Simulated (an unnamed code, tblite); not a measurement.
Removing an electron: Au(CO)(SH) (CHAuOS). The state is a singlet with charge 0. Geometry: PBE-D4/def2-TZVP. The unnamed code, gas phase; energy differences of separate SCF runs; the oxidised species was run as a doublet alone.

```xyz
5

Au   -0.1575    0.1382    0.1512
C    -0.8928    0.4348   -1.5887
O    -1.3186    0.6004   -2.6390
S     0.6774   -0.1826    2.2379
H     1.6915   -0.9907    1.8385
```

In the def2 sets Au takes a core potential; there is no spin–orbit coupling. The xTB rows come from tblite.

**Question.** Estimate orbital energies and vertical ionisation energies at: GFN1-xTB; GFN2-xTB; PBE-D4/def2-TZVP; r2SCAN-D4/def2-TZVP; PBE0-D4/def2-TZVP.

**Answer.** 
| level | −HOMO (eV) | vertical IE (eV) | −LUMO (eV) | HOMO–LUMO gap (eV) |
| --- | --- | --- | --- | --- |
| GFN1-xTB | 10.71 | 14.33 | 8.61 | 2.10 |
| GFN2-xTB | 9.89 | 13.43 | 9.02 | 0.87 |
| PBE-D4/def2-TZVP | 5.83 | 8.94 | 3.24 | 2.60 |
| r2SCAN-D4/def2-TZVP | 6.03 | 8.91 | 3.09 | 2.94 |
| PBE0-D4/def2-TZVP | 6.81 | 8.86 | 2.37 | 4.44 |

Relaxing the oxidised species (PBE-D4/def2-TZVP) changes its energy by -0.05 eV at PBE-D4/def2-TZVP, so the adiabatic ionisation energy to this nearest minimum is 8.89 eV. At PBE0-D4/def2-TZVP it is 8.77 eV.    Raw xTB energy differences between charge states are shifted by several eV; the methods need an empirical correction for them.

Time and hardware: timed runs behind this (inputs of 5 atoms), on Arm Neoverse V2. Among them: r2SCAN-D4/def2-TZVP single point in the unnamed code (2 runs), 2.4 to 4.2 s each on 4 threads. The hosts were shared, so the times are rough. The unnamed code was a development build.
